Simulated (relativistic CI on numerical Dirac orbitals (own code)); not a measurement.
Method of calculation: Dirac-Coulomb-Breit CI, KLI orbitals optimised for each configuration, model QED (radiative potential, 1s self-energy scaled to tabulated hydrogen-like ionisation energies up to Z = 110 and extrapolated), unscaled Slater integrals (own radial code, finite nucleus).

The strongest absorption lines from the ground level of an ion, among the configurations computed and to levels below about 5390 eV (vacuum wavelength in Å, gf): 2.3264 (0.7), 2.3272 (0.53), 2.3321 (0.36), 2.3331 (0.64), 2.3394 (0.19), 9.5320 (1.7), 9.7141 (1.8), 10.226 (0.45).

Which ion is it?
A. Ts93+
B. Ts91+
C. Mt85+
D. Md77+

A. Ts93+ has 24 electrons and the ground level 3s2 3p6 3d6 3F_4; the strongest line goes to 3s2 3p5 3d7 3F°_4. The pattern of lines fixes the number of electrons, and along that sequence the line energies rise steadily with the charge (about as its square where n changes within one kind of shell, about linearly where n is kept but much faster in heavy ions where fine structure, which grows about as Z⁴, sets the gap, and irregularly where shells cross), which fixes Z. Configurations outside the model, such as inner-shell arrays, can give stronger lines. At this charge energies of transitions that change n are usually good to better than 1 %, and those within a shell (Δn = 0) to a few per cent.

LS names give the leading component of a level, which can be under half, so a name can repeat, a term be missing and a line seem to break the LS rules.

The calculation behind this took 1.4 s of wall time on one thread (processor not recorded).
